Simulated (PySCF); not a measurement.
H4Cl2Ga2, singlet, at a GFN2-xTB geometry (such geometries of metal compounds can be far from the true shape), with bond 4-1 at 1.6 times its length; DF-M062X/6-31G** (PySCF).

PySCF was given this input:
```python
from pyscf import gto, scf, dft

mol = gto.Mole()
mol.atom = '''
    Ga    1.62823657   -0.00036329   -0.00619101
    Ga   -1.62823657    0.00036329    0.00619101
    Cl    0.00032830    1.60113949   -0.00761274
    H     2.80854916    0.00975538    2.17290560
    H     2.35555095   -0.00701433   -1.37369677
    Cl   -0.00032830   -1.60113949    0.00761274
    H    -2.35555095    0.00701433    1.37369677
    H    -2.36593194   -0.00596088   -1.35574437
'''
mol.basis = '6-31g**'
mol.verbose = 4
mol.build()

mf = dft.RKS(mol)
mf.xc = 'm062x'
mf.diis_space = 4
mf = mf.density_fit(auxbasis='def2-universal-jkfit')
mf.kernel()
```

Predict the main parts of the log of this PySCF run.


```
PySCF version 2.14.0

[INPUT] verbose = 4
[INPUT] num. atoms = 8
[INPUT] num. electrons = 100
[INPUT] charge = 0
[INPUT] spin (= nelec alpha-beta = 2S) = 0
[INPUT] symmetry False subgroup None
[INPUT] Mole.unit = angstrom
[INPUT] Symbol           X                Y                Z      unit          X                Y                Z       unit  Magmom
[INPUT]  1 Ga     1.628236570000  -0.000363290000  -0.006191010000 AA    3.076921183301  -0.000686518604  -0.011699313334 Bohr   0.0
[INPUT]  2 Ga    -1.628236570000   0.000363290000   0.006191010000 AA   -3.076921183301   0.000686518604   0.011699313334 Bohr   0.0
[INPUT]  3 Cl     0.000328300000   1.601139490000  -0.007612740000 AA    0.000620397087   3.025715123326  -0.014385993658 Bohr   0.0
[INPUT]  4 H      2.808549160000   0.009755380000   2.172905600000 AA    5.307388719777   0.018434996441   4.106196478534 Bohr   0.0
[INPUT]  5 H      2.355550950000  -0.007014330000  -1.373696770000 AA    4.451346167959  -0.013255162647  -2.595910673500 Bohr   0.0
[INPUT]  6 Cl    -0.000328300000  -1.601139490000   0.007612740000 AA   -0.000620397087  -3.025715123326   0.014385993658 Bohr   0.0
[INPUT]  7 H     -2.355550950000   0.007014330000   1.373696770000 AA   -4.451346167959   0.013255162647   2.595910673500 Bohr   0.0
[INPUT]  8 H     -2.365931940000  -0.005960880000  -1.355744370000 AA   -4.470963395961  -0.011264430661  -2.561985554221 Bohr   0.0

nuclear repulsion = 768.213277171864
number of shells = 52
number of NR pGTOs = 320
number of NR cGTOs = 120
basis = 6-31g**
ecp = {}

******** <class 'pyscf.df.df_jk.DFRKS'> ********
method = DFRKS
initial guess = minao
damping factor = 0
level_shift factor = 0
DIIS = <class 'pyscf.scf.diis.CDIIS'>
diis_start_cycle = 1
diis_space = 4
diis_damp = 0
SCF conv_tol = 1e-09
SCF conv_tol_grad = None
SCF max_cycles = 50
direct_scf = False
XC library pyscf.dft.libxc version 7.1.2
    S. Lehtola, C. Steigemann, M. J. T. Oliveira, and M. A. L. Marques,  SoftwareX 7, 1–5 (2018)
XC functionals = m062x
    Y. Zhao and D. G. Truhlar,  Theor. Chem. Acc. 120, 215 (2008)
    Y. Zhao and D. G. Truhlar,  Theor. Chem. Acc. 120, 215 (2008)
radial grids:
    Treutler-Ahlrichs [JCP 102, 346 (1995); DOI:10.1063/1.469408] (M4) radial grids

becke partition: Becke, JCP 88, 2547 (1988); DOI:10.1063/1.454033
pruning grids: <function nwchem_prune>
grids dens level: 3
symmetrized grids: False
atomic radii adjust function: <function treutler_atomic_radii_adjust>
small_rho_cutoff = 0
Set gradient conv threshold to 3.16228e-05
Initial guess from minao.
tot grids = 118800
******** <class 'pyscf.df.df.DF'> ********
auxbasis = def2-universal-jkfit
init E= -4771.02326971607
  HOMO = -0.248025243911763  LUMO = -0.0625967612448375  gap/eV = 5.04577
cycle= 1 E= -4771.82779401718  delta_E= -0.805  |g|= 0.436  |ddm|= 2.82
  HOMO = -0.288303335347203  LUMO = -0.0583757471248467  gap/eV = 6.25665
cycle= 2 E= -4771.8357052209  delta_E= -0.00791  |g|= 0.472  |ddm|= 1.08
  HOMO = -0.291355298999672  LUMO = -0.0358457022423195  gap/eV = 6.95277
cycle= 3 E= -4771.88074799168  delta_E= -0.045  |g|= 0.0341  |ddm|= 0.492
  HOMO = -0.292343063710351  LUMO = -0.0318547559076521  gap/eV = 7.08825
cycle= 4 E= -4771.88107626223  delta_E= -0.000328  |g|= 0.0145  |ddm|= 0.0638
  HOMO = -0.291650675442081  LUMO = -0.030786121623092  gap/eV = 7.09849
cycle= 5 E= -4771.88113543094  delta_E= -5.92e-05  |g|= 0.00315  |ddm|= 0.0202
  HOMO = -0.29162491217965  LUMO = -0.030972680270811  gap/eV = 7.09271
cycle= 6 E= -4771.88113702195  delta_E= -1.59e-06  |g|= 0.00157  |ddm|= 0.00379
  HOMO = -0.291683613880728  LUMO = -0.0309109681702466  gap/eV = 7.09599
cycle= 7 E= -4771.88113751484  delta_E= -4.93e-07  |g|= 0.000298  |ddm|= 0.00222
  HOMO = -0.291693600773114  LUMO = -0.0309096385438545  gap/eV = 7.09629
cycle= 8 E= -4771.88113752731  delta_E= -1.25e-08  |g|= 0.000145  |ddm|= 0.000392
  HOMO = -0.291685443808821  LUMO = -0.0308989683482683  gap/eV = 7.09636
cycle= 9 E= -4771.88113753195  delta_E= -4.64e-09  |g|= 1.7e-05  |ddm|= 0.000215
  HOMO = -0.291684898658993  LUMO = -0.0308992714579017  gap/eV = 7.09634
cycle= 10 E= -4771.88113753206  delta_E= -1.14e-10  |g|= 7.58e-06  |ddm|= 3.57e-05
  HOMO = -0.291686170123027  LUMO = -0.0308994506064502  gap/eV = 7.09637
Extra cycle  E= -4771.88113753207  delta_E= -1.27e-11  |g|= 5.55e-06  |ddm|= 1.92e-05
converged SCF energy = -4771.88113753207
```
